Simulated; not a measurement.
Reaction (substitution at a C–B bond): `BCB(C)C` + `N=C[SeH]` → `BC/N=C/[SeH]` + `CBC`

Computed with an electronic-structure code on PBE0-D4/def2-TZVP structures; ΔE is electronic, products minus reactants. CBS: MP2 limit from def2 TZ/QZ plus the TZ coupled-cluster correction, frozen cores. DFT in def2-TZVPP. For Se outer-core shells are correlated without core-valence functions, which leaves a few kJ/mol of doubt a bond. Scalar relativity is left out up to krypton. Each species was taken in one conformer, which may not be the lowest.

| level | ΔE (kcal/mol) | difference from CCSD(T)/CBS |
| --- | --- | --- |
| PBE-D4 | 19.9 | -0.3 |
| PBE0-D4 | 20.0 | -0.2 |
| ωB97X-V | 19.2 | -1.0 |
| B2PLYP | 18.7 | -1.5 |
| PBE | 19.3 | -0.9 |
| PBE0 | 19.5 | -0.7 |
| HF/def2-TZVPP | 16.5 | -3.7 |
| CCSD/def2-TZVPP | 19.7 | -0.5 |
| CCSD(T)/def2-TZVPP | 20.0 | -0.2 |
| MP2/def2-QZVPP | 20.4 | 0.2 |
| CCSD(T)/CBS | 20.2 | 0 |

Largest T1 diagnostic among the species: 0.012.

In def2-TZVPP, CCSD(T) changes the Hartree–Fock value by +3.5 kcal/mol (the triples alone add +0.3 kcal/mol) and MP2 changes it by +3.8 kcal/mol. The D4 term adds +1.0 kcal/mol with B3LYP and +0.5 kcal/mol with PBE0; it sums over pairs of atoms, weighted by their polarisabilities, and B3LYP, whose exchange is more repulsive, gets the larger term.

B3LYP here is the variant with VWN-RPA as its local correlation; programs differ in this.

CCSD(T)/CBS has its own doubt, a few kJ/mol and more with outer-core shells, so smaller differences from it don't rank the levels.

Wall times of runs on species here (6 to 15 atoms): PBE-D4/def2-TZVPP single point (4 runs), 1.4 to 3 s each; wB97X-V/def2-TZVPP single point (4 runs), 4.2 to 9.5 s each; PBE0-D4/def2-TZVP relaxation (4 runs), 13 s to 1.7 min each; CCSD(T)/def2-TZVPP single point (4 runs), 23 s to 15 min each. They ran on 2 to 4 threads of Arm Neoverse V1 or Arm Neoverse V2 (where recorded). Some hosts were shared, so the times are rough. The program was a development build.
